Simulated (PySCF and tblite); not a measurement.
CH₅Cl₂PSi, numbered as in [PH2:1][SiH2:2][CH:3]([Cl:4])[Cl:5]. Level: BLYP-D3(BJ)/6-31G*//GFN2-xTB, thermal terms from GFN2-xTB, symmetry numbers and mirror pairs counted. Conformers within 2 kcal/mol (GFN2-xTB free energy) were kept, 4 at most. GIAO shieldings: BLYP/6-31G*. Shifts are against PH3 (³¹P) at the same level. Run with PySCF (density fitting) and tblite.

Torsions listed: H1–P1–Si2–C3, P1–Si2–C3–Cl4. Of a mirror pair one member is shown.

Two conformers hold nearly all the population. I: 46°, 60°; δ(P1) = -26.05 ppm. II: -82°, 180°; δ(P1) = -10.92 ppm. The average over the ensemble at 298.15 K is -21.97 ppm.

Problem. What populations and free-energy difference follow from a two-state model?

Solution. p(I) = (-21.97 − (-10.92))/(-26.05 − (-10.92)) = 0.73, so K = p(II)/p(I) = 0.37 and G(II) − G(I) = −RT ln K = 0.59 kcal/mol. One of the two counts twice, as a mirror pair, which this difference holds. The weights computed directly are 72.5 % and 26.8 %, with 0.8 % in minor conformers.


Conformer gaps in 6-31G* on xTB geometries can be 2 kcal/mol off for S=O, P=O and other polar bonds.

Cost: the calculation behind this (10 atoms in its input) took 32 s (wall time) on one thread of Intel Xeon 6975P-C. The host was shared with other jobs, which can slow a run.
